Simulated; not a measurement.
**Molecular dynamics of MgH$_{16}$Cl$_{2}$O$_{8}$**

input.yaml

```yaml
crystal:
  lattice:
    - [7.35453, 0.0, 0.0]
    - [0.0, 7.35453, 0.0]
    - [0.0, 0.0, 7.35453]
  atoms:
    - { symbol: O, position: [0.92878588, 0.25188022, 0.77528953] }
    - { symbol: H, position: [0.90219198, 0.25253951, 0.64500943] }
    - { symbol: H, position: [0.91876053, 0.12262383, 0.80764519] }
    - { symbol: O, position: [0.48759177, 0.18335535, 0.45871827] }
    - { symbol: H, position: [0.3780327, 0.22628925, 0.52384944] }
    - { symbol: H, position: [0.48672342, 0.05212213, 0.48225444] }
    - { symbol: O, position: [0.73368788, 0.53622407, 0.95838846] }
    - { symbol: H, position: [0.8093372, 0.44726273, 0.88843417] }
    - { symbol: H, position: [0.66529706, 0.44983401, 1.04185383] }
    - { symbol: O, position: [0.46684863, 0.3618034, 0.11344613] }
    - { symbol: H, position: [0.4833526, 0.29302232, 0.22838999] }
    - { symbol: H, position: [0.4218933, 0.27277191, 0.02729962] }
    - { symbol: O, position: [0.90226072, 0.84939676, 0.73551432] }
    - { symbol: H, position: [0.88776981, 0.80340669, 0.61212247] }
    - { symbol: H, position: [0.88319188, 0.74276586, 0.81182859] }
    - { symbol: O, position: [0.55997044, 0.76468256, 0.49495243] }
    - { symbol: H, position: [0.48249725, 0.77444928, 0.38383673] }
    - { symbol: H, position: [0.5136725, 0.64661312, 0.54230741] }
    - { symbol: O, position: [0.84728465, 0.12592071, 0.17263567] }
    - { symbol: H, position: [0.92808938, 0.22378342, 0.20981245] }
    - { symbol: H, position: [0.79278983, 0.08394127, 0.28495861] }
    - { symbol: O, position: [-0.0026798, 0.47158843, 0.30107385] }
    - { symbol: H, position: [0.10412532, 0.5395501, 0.33684699] }
    - { symbol: H, position: [-0.05794999, 0.54146271, 0.20470694] }
    - { symbol: Mg, position: [0.46741117, 0.65319981, 0.92610752] }
    - { symbol: Cl, position: [0.34374524, 0.85984455, 0.12455671] }
    - { symbol: Cl, position: [0.29586465, 0.5078211, 0.7096305] }
basis:
  ecutwfc: 420.0
kpoints:
  mp_grid: { grid: [1, 1, 1] }
hamiltonian:
  xc: pbe
  dispersion: d3bj
scf:
  occupations: { method: fermi_dirac, width: 0.02 }
  lower_state_search: "off"
md:
  timestep: 0.75
  n_steps: 300
  ensemble: nvt_langevin
  temperature: 1500.0
  initial_velocities: maxwell_boltzmann
  seed: 753864
  friction: 0.02
```

Run as:

```bash
$ dft run input.yaml --threads 1 --pin off --max-ram 3072MiB --backend cpu --events-out ev --progress --plain --runs-dir out
```

It starts from a partly relaxed structure (largest force component 0.64 eV/Å).

Output, in part (step lines):

```
md step     0: t =     0.00 fs  T =  1444.4 K  F+E_penalty+E_count = -8884.77385314 eV  E_kin = 5.041140 eV  (8 SCF iters)
[... lines left out ...]
```

The steps, from the saved trajectory:

```csv
time (fs),T (K),potential energy less start (eV)
0.0,1444,0.000
7.5,1384,1.799
15.0,1154,2.616
22.5,1278,2.324
30.0,1069,1.690
37.5,823,2.447
45.0,1102,1.329
52.5,915,1.873
60.0,825,2.144
67.5,1114,1.875
75.0,1102,2.214
82.5,1202,2.232
90.0,1336,2.810
97.5,1536,2.870
105.0,1720,2.212
112.5,1730,2.571
120.0,1826,2.421
127.5,1607,3.191
135.0,1503,3.780
142.5,1415,3.252
150.0,1591,2.923
157.5,1742,3.258
165.0,1339,5.481
172.5,1905,3.474
180.0,1761,4.238
187.5,1711,3.551
195.0,1622,3.395
202.5,1512,2.584
210.0,1320,3.620
217.5,1529,3.194
225.0,1480,3.535
```

All steps were run. A run of 0.23 ps of so small a system gives no equilibrium averages. Limits of this set-up: coarse k mesh.

Mean squared displacements from the first frame to the last, about the centre of mass: O 1.66 Å², H 4.09 Å², Mg 0.18 Å², Cl 0.58 Å².

Last frame:

```xyz
27
Lattice="7.3545 0.0000 0.0000 0.0000 7.3545 0.0000 0.0000 0.0000 7.3545" Properties=species:S:1:pos:R:3
O 6.441 1.868 6.340
H 6.620 2.184 7.201
H 6.923 2.088 5.544
O 4.138 1.695 3.986
H 4.151 0.925 3.518
H 4.967 2.039 3.578
O 6.911 5.014 7.209
H 6.543 4.778 7.977
H 7.848 5.276 7.303
O 3.857 2.730 0.277
H 4.642 2.445 -0.205
H 3.009 2.223 -0.163
O 4.657 6.618 6.292
H 5.019 6.626 5.465
H 5.234 7.067 6.976
O 5.561 5.971 3.516
H 6.098 5.183 3.162
H 4.630 5.601 3.222
O 6.963 0.349 1.675
H 6.773 -0.252 2.428
H 7.887 0.476 1.786
O -0.101 3.151 3.021
H -0.268 3.976 3.490
H 0.475 3.046 2.272
Mg 3.296 4.665 6.598
Cl 1.946 6.330 0.269
Cl 2.138 3.409 5.233
```

Run time: 9.7 min on 1 thread of Arm Neoverse V2, on a shared host, peak memory 0.42 GiB.
